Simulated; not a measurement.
Problem. Coherent X-ray form factor from a spherical all-electron density. All-electron calculation, scalar-relativistic Kohn-Sham, PBEsol, spin-polarised, spherical densities, finite nucleus; Fermi nuclear charge, rms radius of each element as measured or else 0.836 A^(1/3) + 0.57 fm. Program: a radial shooting solver on a logarithmic mesh with Libxc functionals.

sin(theta)/lambda (1/angstrom)  f0 (electrons)
0.05                                    78.659
0.1                                     77.657
0.15                                    76.050
0.2                                     73.927
0.25                                    71.396
0.3                                     68.575
0.4                                     62.515
0.5                                     56.509
0.6                                     51.034
0.8                                     42.231
1                                       35.806
1.25                                    29.667
1.5                                     24.722
2                                       17.885

The species is in the configuration that NIST lists as its ground one. Which atom or ion scatters so?

Solution. The neptunium ion Np14+, [Xe] 4f14 5d10 6s1. Extrapolating in s^2 from the first two rows gives f0(0) = 79.0, near the electron count 79; among species with that count, the fall with angle is slower the higher Z, and the table is that of Z = 93.

Timing: the run behind this took 0.27 s of wall time on one thread (processor not recorded).
